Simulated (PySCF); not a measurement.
**Simulated characterisation data**

PySCF 2.14.0 with density-fitted response routines calculation with σ from GIAO-PBE0/pcSseg-1 and GFN2-xTB geometry; fast rotation and ring inversion assumed for equivalent nuclei, relativity neglected, no solvent model, a single conformation.

Shifts are taken against calculated references (same method and geometry level): TMS for $^{1}$H and $^{13}$C. Splittings of carbon signals by F and P are missing where no couplings were computed. Where no couplings were computed, multiplicities follow the n + 1 count of equivalent neighbours, and m marks all less simple cases (inequivalent or close neighbours, rings, F or P nearby). Shifts are as computed. Against solution values, carbons near 30 ppm lie about +3 ppm off and those near 130 ppm about +5 ppm. Of 1309 compounds with measured shifts, 239 miss one by over three times the rms of a fit or turn the order of signals round; such compounds aren't used in these exercises. OH and NH positions are gas-phase values without hydrogen bonding to other molecules.

Compound 1 (C7H10FNSi). $^{1}$H NMR (400 MHz, computed): δ 7.60 (s, 1H), 4.54 (m, 1H), 3.99 (s, 3H), 3.93 (s, 3H), 1.42 (m, 1H), 1.00 (m, 1H). $^{13}$C{$^{1}$H} NMR (computed): δ 147.1, 106.4, 79.1, 75.8, 46.7, 22.5, 3.9. Structure: `C(#C/C=N\C)[C@@]1([SiH3])C[C@H]1F`.

Compound 2 (C4H15NOSi2). $^{1}$H NMR (400 MHz, computed): δ 5.44 (s, 2H), 5.12 (s, 3H), 1.25 (s, 9H), 0.11 (br s, 1H). $^{13}$C{$^{1}$H} NMR (computed): δ 50.2, 34.4. Structure: SMILES CC(C)(C)N[SiH2]O[SiH3].

Of two timed runs behind this (PBE0/pcSseg-1 NMR shielding; inputs of 20 to 23 atoms), the shorter took 56 s of wall time and the longer 1.9 min, on one thread of Arm Neoverse N1 or Arm Neoverse V1. The hosts were shared with other jobs.
